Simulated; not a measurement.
Reaction (ligand exchange at the Si–F bond): `C[SiH](F)CN` + HCl → `C[SiH](Cl)CN` + H–F

Computed with an electronic-structure code on PBE0-D4/def2-TZVP structures; ΔE is electronic, products minus reactants. CBS: MP2 limit from def2 TZ/QZ plus the TZ coupled-cluster correction, frozen cores. This one scheme is used for every species. DFT in def2-TZVPP. Each species was taken in one conformer, which may not be the lowest.

```
             level  ΔE (eV)
            B2PLYP     0.43
CCSD(T)/def2-TZVPP     0.38
     HF/def2-QZVPP     0.53
    CCSD/CBS(def2)     0.37
```

Q: What does CCSD(T)/CBS give? (An estimate is asked.)

A: Computed: +0.34 eV. The listed levels differ from it by 0.09, 0.04, 0.19, 0.03 eV.

Largest T1 diagnostic among the species: 0.010.

In def2-TZVPP, CCSD(T) changes the Hartree–Fock value by −0.13 eV (the triples alone add −0.03 eV) and MP2 changes it by −0.20 eV. The D4 term adds −0.08 eV with B3LYP and −0.04 eV with PBE0; it sums over pairs of atoms, weighted by their polarisabilities, and B3LYP, whose exchange is more repulsive, gets the larger term.

B3LYP here is the variant with VWN-RPA as its local correlation; programs differ in this.

CCSD(T)/CBS has its own doubt, a few kJ/mol and more with outer-core shells, so smaller differences from it don't rank the levels.

Wall-clock times of runs on species here (2 to 13 atoms): CCSD(T)/def2-QZVPP single point (2 runs), 0.75 to 0.95 s each on 2 threads; CCSD(T)/def2-TZVPP single point (4 runs), 0.25 s to 5.3 min each on 2 to 4 threads. They ran on Arm Neoverse V1 or Arm Neoverse V2 (where recorded). Some hosts were shared, so the times are rough. The program was a development build.
